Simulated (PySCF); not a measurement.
A PySCF script (with the pyscf-properties extension) for the NMR shieldings of `C[C@H]1[SiH2][Si@@H]([O][GeH3])[SiH2]1`, C2H12GeOSi3, on a GFN2-xTB geometry:

```python
import basis_set_exchange as bse
import numpy as np
from pyscf import gto, dft
from pyscf.prop import nmr

atoms = """
C    -2.248588   -0.297874    1.350945
C    -1.636911   -0.489329   -0.033552
Si   -0.879966    1.121894   -0.821545
Si    0.996145   -0.162359   -1.379136
O     2.420354    0.349561   -0.727226
Ge    3.006807    0.999673    0.760179
Si   -0.159847   -1.756278   -0.113129
H    -1.500778    0.060686    2.056407
H    -3.059278    0.429412    1.322033
H    -2.651022   -1.234595    1.734756
H    -2.439040   -0.850752   -0.686125
H    -0.751327    2.169532    0.210469
H    -1.774924    1.704812   -1.832854
H     1.475363   -0.385498   -2.751277
H     2.386714    0.226401    1.886325
H     2.611724    2.446147    0.805145
H     4.487852    0.812265    0.677910
H    -0.584531   -3.042465   -0.687439
H     0.291449   -2.091984    1.250980
"""
names = dict.fromkeys(["C", "Si", "O", "Ge", "H"], "pcSseg-1")
basis = {el: gto.basis.parse(bse.get_basis(n, elements=[el], fmt="nwchem")) for el, n in names.items()}
mol = gto.M(atom=atoms, basis=basis, charge=0, verbose=0)
mf = dft.RKS(mol, xc="PBE0")
mf.grids.level = 2
mf.grids.alignment = dft.numint.BLKSIZE   # the property module wants whole blocks of grid points
mf.conv_tol = 1e-9
mf.kernel()

calc = nmr.RKS(mf)   # GIAO
C = mf.mo_coeff
Co = C[:, mf.mo_occ > 0]
resp = mf.gen_response(singlet=True, hermi=2)
def vind(x):   # induced exchange potential for any number of trial vectors
    d = np.einsum("pi,xij,qj->xpq", C, 2 * x.reshape(-1, C.shape[1], Co.shape[1]), Co, optimize=True)
    return np.einsum("xpq,pi,qj->xij", resp(d - d.transpose(0, 2, 1)), C, Co, optimize=True).ravel()
mo1, _ = nmr.rhf.solve_mo1(calc, with_cphf=vind)
sigma = calc.kernel(mo1)
for i, s in enumerate(sigma):   # ppm
    print("%2d %-2s %9.2f" % (i, mol.atom_pure_symbol(i), np.trace(s) / 3))
```

Q: Give the expected output.

A: 
```
 0 C     165.04
 1 C     183.80
 2 Si    394.72
 3 Si    328.38
 4 O     344.07
 5 Ge   1414.62
 6 Si    395.33
 7 H      30.25
 8 H      30.21
 9 H      30.20
10 H      30.54
11 H      27.11
12 H      27.04
13 H      25.06
14 H      26.74
15 H      26.82
16 H      26.85
17 H      27.07
18 H      27.04
```

These numbers come from an equivalent density-fitted implementation of the same equations, which agrees with the script to about 0.01 ppm for H and up to a few tenths of a ppm for heavy atoms, so last digits may differ.

Relativistic effects, spin–orbit coupling among them, are left out; they matter for Ge and for the light atoms bonded to it.

Size and cost of the density-fitted run: 224 basis functions, 120 s wall time on 1 thread of an Arm Neoverse N1, shared host; peak memory 1 GiB.
